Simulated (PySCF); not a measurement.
One of the candidates below gave these computed data.

All candidates are C5H13O2P.

| technique | computed result |
| --- | --- |
| 1H NMR | chemical shifts (computed TMS as zero) by class: 3.35 (1 H), 3.32 (3 H), 3.01 (1 H), 1.42 (1 H), 1.14 (3 H), 1.13 (3 H), 1.04 (1 H) ppm [GIAO PBE0/pcSseg-1] |
| XPS | P2p3/2 137.5, C1s 290.5, C1s 290.6, C1s 290.7, C1s 291.9, C1s 292.5, O1s 535.7, O1s 538.8, P1s 2151.4 eV [ΔSCF SCAN, pcX-2 on the ionised atom, pcseg-1 elsewhere, spin-free X2C, 2p3/2 from a spin–orbit splitting computed afterwards within the 2p shell] |
| UV, first state | lowest singlet excitation: 7.44 eV (167 nm, f = 0.030) [TDDFT wB97X-D/def2-SVPD] |
| Rotational structure | rotational constants A, B, C: 2.103, 1.208, 0.988 GHz [PBE0-D3(BJ)/def2-SVP] |
| NMR, other nuclei | isotropic shieldings of nuclei other than C and H, by class: 248 (1 O), 326 (1 O), 296 (1 P) ppm [GIAO PBE0/pcSseg-1] |
| Polarisability | 92.8 au [wB97X-D/def2-SVPD] |
| 13C NMR | chemical shifts (computed TMS as zero) by class: 68.8 (1 C), 61.2 (1 C), 22.2 (1 C), 14.9 (1 C), 6.2 (1 C) ppm [GIAO PBE0/pcSseg-1] |

Gas-phase values; electronic properties from PySCF, density fitting. Levels stand in brackets. One conformer (not necessarily the lowest) at the PBE0-D3(BJ)/def2-SVP geometry, without solvent, vibrations or thermal averaging. NMR classes are plain means over equivalent atoms (diastereotopic ones count apart unless rotation or inversion swaps them), as if these changed places fast.

Question: Which candidate is it?
A. `CCC[P@@](C)(=O)CO`
B. `CC[P@](C)(=O)COC`
C. `CC[P@H](=O)CCCO`

Answer: B. It is `CC[P@](C)(=O)COC`. Numbering: `[CH3:1][CH2:2][P@:3]([CH3:4])(=[O:5])[CH2:6][O:7][CH3:8]`. 5 carbons fall into 5 classes; from least to most shielded: sp3 carbon bound to oxygen [C6] (68.8 ppm), methoxy carbon [C8] (61.2 ppm), sp3 carbon bound to phosphorus [C2] (22.2 ppm), sp3 carbon bound to phosphorus [C4] (14.9 ppm), methyl carbon [C1] (6.2 ppm). Hydrogen classes from least to most shielded: 1 H on an sp3 carbon bound to oxygen, C6 (3.35 ppm), 3 H on a methoxy carbon, C8 (3.32 ppm, a mean of values up to 0.6 ppm apart in this geometry), 1 H on an sp3 carbon bound to oxygen, C6 (3.01 ppm), 1 H on an sp3 carbon bound to phosphorus, C2 (1.42 ppm), 3 H on an sp3 carbon bound to phosphorus, C4 (1.14 ppm), 3 H on a methyl carbon, C1 (1.13 ppm, a mean of values up to 0.9 ppm apart in this geometry), 1 H on an sp3 carbon bound to phosphorus, C2 (1.04 ppm). The other shieldings belong to: 248 ppm, phosphoryl oxygen [O5]; 326 ppm, ether oxygen [O7]; 296 ppm, phosphoryl phosphorus [P3]. The core levels belong to: P2p3/2 137.5 eV, phosphoryl phosphorus [P3]; C1s 290.5 eV, sp3 carbon bound to phosphorus [C2]; C1s 290.6 eV, sp3 carbon bound to phosphorus [C4]; C1s 290.7 eV, methyl carbon [C1]; C1s 291.9 eV, sp3 carbon bound to oxygen [C6]; C1s 292.5 eV, methoxy carbon [C8]; O1s 535.7 eV, phosphoryl oxygen [O5]; O1s 538.8 eV, ether oxygen [O7]; P1s 2151.4 eV, phosphoryl phosphorus [P3]. The optimised geometry has point group C1 and is an asymmetric top.

The others, at the same levels:
- `CC[P@H](=O)CCCO` fails: its computed 13C shifts are 59.6 (1 C), 28.8 (1 C), 26.0 (1 C), 24.8 (1 C), 5.1 (1 C) ppm, 1H shifts are 7.01 (1 H), 4.28 (1 H), 3.73 (1 H), 3.65 (1 H), 2.40 (1 H), 2.03 (1 H), 1.84 (1 H), 1.26 (3 H), 1.20 (1 H), 1.00 (1 H), 0.81 (1 H) ppm and rotational constant A is 3.002 GHz (against 2.103 GHz).
- `CCC[P@@](C)(=O)CO` fails: its computed core binding energies are P2p3/2 137.7, C1s 290.7, C1s 290.7, C1s 290.8, C1s 291.1, C1s 292.0, O1s 536.0, O1s 538.5, P1s 2151.6 eV, rotational constant A is 2.410 GHz (against 2.103 GHz) and smallest rotational constant is 0.890 GHz (against 0.988 GHz).

Each candidate is one conformer, not necessarily the lowest. The conformers computed, where there is a choice (atom-mapped SMILES and torsion angles):
- `[CH3:1][CH2:2][P@:3]([CH3:4])(=[O:5])[CH2:6][O:7][CH3:8]`: C1–C2–P3–C4 175°, C2–P3–C6–O7 -54°, P3–C6–O7–C8 -179°
- `[CH3:1][CH2:2][CH2:3][P@@:4]([CH3:5])(=[O:6])[CH2:7][OH:8]`: C1–C2–C3–P4 -173°, C2–C3–P4–C5 -80°, C3–P4–C7–O8 -83°, H–O8–C7–P4 -35°

The conformers of `CC[P@H](=O)CCCO` aren't listed.

Timing: 8 timed runs behind this (inputs of 21 atoms) took 36 s to 7.4 min of wall time each (median 3.6 min), on one thread of Arm Neoverse N1 or Arm Neoverse V1. Of these: PBE0/pcSseg-1 NMR shielding (2 runs), 36 to 38 s each; PBE0-D3(BJ)/def2-SVP geometry optimisation (3 runs), 2.6 to 4.9 min each; TDDFT wB97X-D/def2-SVPD, 7.4 min. This isn't a like-for-like benchmark. The hosts were shared with other jobs, which can slow a run.
